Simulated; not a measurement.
Ionisation ladder of technetium, from Tc2+ to Tc8+. Each ion is in the ground configuration listed by NIST, and IE = E(next ion) - E(this ion). Method: scalar-relativistic Kohn-Sham, SCAN, spin-unpolarised, spherical densities, finite nucleus; meta-GGA in the generalised Kohn-Sham scheme; Fermi nuclear charge, rms radius 4.4112 fm; computed with a radial shooting solver on a logarithmic mesh with Libxc functionals.

species      configuration  E (hartree)  IE, Delta-SCF (eV)  -e(HOMO) (eV)  HOMO  <r> HOMO (bohr)  IE, NIST (eV)       kind  error (eV)
Tc2+              [Kr] 4d5  -4285.61547              28.579         22.403    4d             1.61         29.550  semi-emp.      -0.971
Tc3+              [Kr] 4d4  -4284.56522              41.845         34.992    4d             1.51             41     theory      +0.845
Tc4+              [Kr] 4d3  -4283.02746              56.242         48.860    4d             1.43             57     theory      -0.758
Tc5+              [Kr] 4d2  -4280.96059              71.653         63.801    4d             1.37             72     theory      -0.347
Tc6+              [Kr] 4d1  -4278.32737              87.911         79.666    4d             1.31             88     theory      -0.089
Tc7+                  [Kr]  -4275.09669              153.23         143.25    4p             1.09            150     theory        +3.2
Tc8+     [Ar] 3d10 4s2 4p5  -4269.46576              173.58         163.35    4p             1.07            169     theory        +4.6

Reference values: NIST Atomic Spectra Database (exp. = measured, semi-emp. = semi-empirical, theory = theoretical value adopted there). The ionisation energy per charge of the ion left behind rises most, in proportion, at Tc7+ ([Kr]), from 12.559 to 19.153 eV. Spin polarisation and multiplet splitting are left out, so open shells lie too high by an amount that depends on their filling.

Beside tabulated values, note that spin-unpolarised runs miss the spin-polarisation part of the exchange energy of open shells.

Cost: 8 timed runs behind this took 0.07 to 2.6 s of wall time each (median 0.07 s), on one thread (processor not recorded).
